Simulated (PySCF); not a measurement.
Isomers of C8H12N2, one GFN2-xTB conformer each. Single-point energies are computed at PBE0/pcSseg-1 (PySCF, gas phase, no added dispersion term), electronic only.

```
              SMILES  GFN2-xTB relative energy (kJ/mol)
     C=CCn1ncc(C)c1C                               97.4
      Cc1ccnnc1C(C)C                               92.2
  C=CC(C=C)=N/N=C/CC                              301.5
    c1cnn(C2CCCC2)c1                                0.0
C#CC(/C=N\C)=C\N(C)C                              319.4
     C=Cc1ccnn1C(C)C                               92.2
    Cc1cnn(C2CC2)c1C                               71.1
```

Conformers: `[CH2:1]=[CH:2][CH2:3][n:4]1[n:5][cH:6][c:7]([CH3:8])[c:9]1[CH3:10]` with C1–C2–C3–N4 128°, C2–C3–N4–N5 104°; `[CH3:1][c:2]1[cH:3][cH:4][n:5][n:6][c:7]1[CH:8]([CH3:9])[CH3:10]` with N6–C7–C8–C9 77°; `[CH2:1]=[CH:2][C:3]([CH:4]=[CH2:5])=[N:6]/[N:7]=[CH:8]/[CH2:9][CH3:10]` with C1–C2–C3–C4 -168°, C2–C3–C4–C5 179°, C3–N6–N7–C8 108°, N7–C8–C9–C10 -120°; `[cH:1]1[cH:2][n:3][n:4]([CH:5]2[CH2:6][CH2:7][CH2:8][CH2:9]2)[cH:10]1` with N3–N4–C5–C6 65°, N4–C5–C6–C7 -105°, C5–C6–C7–C8 -37°, C6–C7–C8–C9 44°, C7–C8–C9–C5 -34°; `[CH:1]#[C:2][C:3](/[CH:4]=[N:5]\[CH3:6])=[CH:7]\[N:8]([CH3:9])[CH3:10]` with C2–C3–C4–N5 11°; `[CH2:1]=[CH:2][c:3]1[cH:4][cH:5][n:6][n:7]1[CH:8]([CH3:9])[CH3:10]` with C1–C2–C3–C4 3°, N6–N7–C8–C9 79°; `[CH3:1][c:2]1[cH:3][n:4][n:5]([CH:6]2[CH2:7][CH2:8]2)[c:9]1[CH3:10]` with N4–N5–C6–C7 78°.

Question: What does PBE0/pcSseg-1 give for the same structures?

Answer: 
```
              SMILES  PBE0/pcSseg-1 E (Eh)  PBE0/pcSseg-1 (kJ/mol)  GFN2-xTB (kJ/mol)  point group
    c1cnn(C2CCCC2)c1            -421.01528                     0.0                0.0           C1
      Cc1ccnnc1C(C)C            -420.99583                    51.0               92.2           C1
     C=Cc1ccnn1C(C)C            -420.99337                    57.5               92.2           C1
     C=CCn1ncc(C)c1C            -420.99079                    64.3               97.4           C1
    Cc1cnn(C2CC2)c1C            -420.98753                    72.8               71.1           C1
  C=CC(C=C)=N/N=C/CC            -420.91188                   271.5              301.5           C1
C#CC(/C=N\C)=C\N(C)C            -420.89680                   311.1              319.4           C1
```

Both levels put the same isomer lowest; measured from each level's own lowest isomer, the values differ by up to 41.2 kJ/mol (Cc1ccnnc1C(C)C: 92.2 against 51.0). As drawn, the lowest has an aromatic ring and an N–N linkage, which the highest lacks; the highest has a C≡C bond, a C=N bond and a C=C bond outside aromatic rings, which the lowest lacks. Neighbours about 10 kJ/mol apart or less (Cc1ccnnc1C(C)C and C=Cc1ccnn1C(C)C; C=Cc1ccnn1C(C)C and C=CCn1ncc(C)c1C; C=CCn1ncc(C)c1C and Cc1cnn(C2CC2)c1C) can change places with a better method, another conformer or zero-point energy.

Question: Which frontier levels, dipoles and rotational constants go with these structures?

Answer: 
```csv
SMILES,"HOMO (eV, PBE0/pcSseg-1)",LUMO (eV),dipole (D),"A, B, C (MHz)"
c1cnn(C2CCCC2)c1,-6.97,0.64,2.01,"3438, 887.9, 864.7"
Cc1ccnnc1C(C)C,-6.38,-1.10,4.29,"2013, 1170, 869.1"
C=Cc1ccnn1C(C)C,-6.39,-0.84,1.95,"1983, 1112, 825.6"
C=CCn1ncc(C)c1C,-6.42,-0.02,2.64,"2607, 921.2, 740.6"
Cc1cnn(C2CC2)c1C,-6.38,0.69,2.52,"2837, 977.4, 776.2"
C=CC(C=C)=N/N=C/CC,-6.10,-1.61,1.56,"2259, 671.2, 529.1"
C#CC(/C=N\C)=C\N(C)C,-5.52,-0.55,5.68,"2604, 771.7, 605.4"
```

Time and hardware: 7 timed runs behind this (PBE0/pcSseg-1 NMR shielding; inputs of 22 atoms) took 45 s to 2.5 min of wall time each (median 96 s), on one thread of Arm Neoverse V1 (where recorded). Some hosts were shared with other jobs, which can slow a run.
